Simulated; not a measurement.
Results of a calculation; reference values are marked as such.
Electron density at the nucleus (e/bohr^3) across the periodic table, ions of charge +4 in their NIST ground configurations, period by period with the f blocks last; some elements are not shown. Code: a radial shooting solver on a logarithmic mesh with Libxc functionals. Model: Dirac Kohn-Sham, PBE, spin-unpolarised, spherical densities, finite nucleus; open shells fill j = l - 1/2 first; Fermi nuclear charge, rms radius of each element as measured or else 0.836 A^(1/3) + 0.57 fm.

C 126  N 211  O 332  F 477  Ne 662
Mg 1.17e+03  Al 1.5e+03  Si 1.9e+03  P 2.39e+03  S 2.96e+03  Cl 3.6e+03  Ar 4.35e+03
K 5.2e+03  Ca 6.17e+03  Sc 7.26e+03  Ti 8.5e+03  V 9.89e+03  Cr 1.14e+04  Mn 1.32e+04  Fe 1.51e+04  Co 1.72e+04  Ni 1.96e+04  Cu 2.22e+04  Zn 2.51e+04  Ga 2.82e+04  Ge 3.17e+04  As 3.56e+04  Se 3.98e+04  Br 4.44e+04  Kr 4.94e+04
Rb 5.5e+04  Sr 6.1e+04  Zr 7.47e+04  Nb 8.25e+04  Mo 9.09e+04  Tc 1e+05  Ru 1.1e+05  Rh 1.21e+05  Pd 1.33e+05  Ag 1.46e+05  Cd 1.59e+05  In 1.75e+05  Sn 1.91e+05  Sb 2.09e+05  Te 2.28e+05  I 2.49e+05  Xe 2.72e+05
Cs 2.96e+05  Ba 3.23e+05  Lu 1.11e+06  Hf 1.21e+06  Ta 1.31e+06  W 1.42e+06  Re 1.55e+06  Os 1.68e+06  Ir 1.82e+06  Pt 1.97e+06  Au 2.14e+06  Hg 2.32e+06  Tl 2.52e+06  Pb 2.74e+06  Bi 2.97e+06  Po 3.22e+06  At 3.5e+06  Rn 3.76e+06
Fr 4.09e+06  Ra 4.43e+06  Lr 1.57e+07  Rf 1.72e+07  Db 1.88e+07  Sg 2.05e+07  Bh 2.24e+07  Hs 2.46e+07
La 3.52e+05  Ce 3.83e+05  Pr 4.17e+05  Nd 4.54e+05  Pm 4.93e+05  Sm 5.33e+05  Eu 5.79e+05  Gd 6.29e+05  Tb 6.87e+05  Dy 7.4e+05  Ho 8.05e+05  Er 8.73e+05  Tm 9.5e+05  Yb 1.03e+06
Ac 4.85e+06  Th 5.22e+06  Pa 5.72e+06  U 6.14e+06  Np 6.75e+06  Pu 7.24e+06  Am 7.88e+06  Cm 8.67e+06  Bk 9.45e+06  Cf 1.03e+07  Es 1.12e+07  Fm 1.22e+07  Md 1.33e+07  No 1.45e+07

Time and hardware: 101 timed runs behind this needed 0.02 to 2.6 s of wall time each (median 0.12 s), on one thread (processor not recorded).
